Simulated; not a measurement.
Reactions of `[GeH3][SiH2][SiH2][SiH2][GeH3]`.

Computed with an electronic-structure code on PBE0-D4/def2-TZVP structures; ΔE is electronic, products minus reactants. CBS: MP2 limit from def2 TZ/QZ plus the TZ coupled-cluster correction, frozen cores. This one scheme is used for every species. DFT in def2-TZVPP. For Ge outer-core shells are correlated without core-valence functions, which leaves a few kJ/mol of doubt a bond. Scalar relativity is left out up to krypton. Each species was taken in one conformer, which may not be the lowest.

| reaction | ωB97M-V (kJ/mol) | HF/CBS(def2) (kJ/mol) |
| --- | --- | --- |
| `[GeH3][SiH2][SiH2][SiH2][GeH3]` + `C=C[SiH3]` → `C=[CH][GeH3]` + `[SiH3][SiH2][SiH2][SiH2][GeH3]` | 31 | 30 |
| `[GeH3][SiH2][SiH2][SiH2][GeH3]` + `B[CH2][GeH3]` → `[GeH3][SiH2][SiH2][SiH2][GeH2][GeH3]` + `BC` | -36 | -27 |
| `[GeH3][SiH2][SiH2][SiH2][GeH3]` + `[AlH2][SiH3]` → `[AlH2][GeH3]` + `[SiH3][SiH2][SiH2][SiH2][GeH3]` | -9 | -9 |
| `[GeH3][SiH2][SiH2][SiH2][GeH3]` + `BNC` → `CN[BH][GeH3]` + `[SiH3][SiH2][SiH2][GeH3]` | 32 | 28 |
| `[GeH3][SiH2][SiH2][SiH2][GeH3]` + `CCN` → `CC[NH][GeH3]` + `[SiH3][SiH2][SiH2][GeH3]` | 27 | 6 |
| `[GeH3][SiH2][SiH2][SiH2][GeH3]` + `O[SiH2]S` → `S[SiH2][SiH2][GeH3]` + `O[SiH2][SiH2][GeH3]` | 32 | 21 |
| `[GeH3][SiH2][SiH2][SiH2][GeH3]` + `F[Si]([SiH3])(Cl)Cl` → `F[Si](Cl)(Cl)[GeH3]` + `[SiH3][SiH2][SiH2][SiH2][GeH3]` | 1 | 2 |
| `[GeH3][SiH2][SiH2][SiH2][GeH3]` + `[GeH3][GeH2][GeH2][GeH2][GeH2][GeH3]` → `[GeH3][SiH2][SiH2][SiH2][GeH2][GeH3]` + `[GeH3][GeH2][GeH2][GeH2][GeH3]` | 0 | 0 |
| `[GeH3][SiH2][SiH2][SiH2][GeH3]` + `[AlH2][SiH3]` → `[AlH2][SiH2][GeH3]` + `[SiH3][SiH2][SiH2][GeH3]` | 0 | -8 |
| `[GeH3][SiH2][SiH2][SiH2][GeH3]` + `NCS` → `NC[SiH2][GeH3]` + `S[SiH2][SiH2][GeH3]` | -77 | -85 |

(1) Give the CCSD(T)/CBS values in the same order. (Estimate.)

Largest T1 diagnostic: 0.013, for `[SiH3][SiH2][SiH2][SiH2][GeH3]`.

## Answers

(1) The calculation gave: 28, -35, -8, 31, 27, 32, 2, 1, 0, -73 kJ/mol.

Wall-clock times of runs on species here (7 to 20 atoms): PBE0-D4/def2-TZVPP single point (24 runs), 0.85 to 5.5 s each on 2 to 11 threads, plus one NVIDIA H100 GPU for 5 of the runs; PBE0-D4/def2-TZVP vibrational analysis (15 runs), 28 s to 2.9 min each on 2 to 8 threads, plus one NVIDIA H100 GPU for one of the runs. They ran on various AMD EPYC, Arm Neoverse and Intel Xeon processors (where recorded). Some hosts and some GPUs were shared, and the program was a development build.
